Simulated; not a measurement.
Values are calculated unless marked as measured or tabulated.
Question: Ra55+, 33 electrons, occupied as [Ar] 3d10 4s2 4p3 (the NIST ground configuration). Level of theory: scalar-relativistic Kohn-Sham, LDA (Slater exchange, VWN5 correlation), spin-polarised, spherical densities, finite nucleus; open shells are filled with parallel spins first (spin-orbit coupling, left out, can overturn this in heavy ions); Fermi nuclear charge, rms radius 5.7211 fm (a radial shooting solver on a logarithmic mesh with Libxc functionals). Some entries of the table are withheld. Estimate them.

| orbital | occ. | eigenvalue (Ry) | r(max) (bohr) |
|---|---|---|---|
| 1s up | 1 | -7876.576 | 0.008793 |
| 1s down | 1 | -7876.247 | 0.008793 |
| 2s up | 1 | -1632.640 | 0.05166 |
| 2s down | 1 | -1632.438 | 0.05166 |
| 2p up | 3 | -1412.938 | 0.04360 |
| 2p down | 3 | -1412.669 | 0.04361 |
| 3s up | 1 | -565.1148 | 0.1448 |
| 3s down | 1 | -564.8150 | 0.1448 |
| 3p up | 3 | -502.8037 | 0.1460 |
| 3p down | 3 | -502.4705 | 0.1460 |
| 3d up | 5 | -447.1439 | 0.1185 |
| 3d down | 5 | -446.8429 | 0.1185 |
| 4s up | 1 | (1) | 0.3053 |
| 4s down | 1 | (2) | 0.3050 |
| 4p up | 3 | -250.9685 | 0.3175 |
| 4p down | 0 | -249.7172 | 0.3172 |

Answer: 
(1) 4s up eigenvalue (Ry): -274.4065
(2) 4s down eigenvalue (Ry): -273.1613

Run time: the run behind this took 0.17 s of wall time on one thread (processor not recorded).
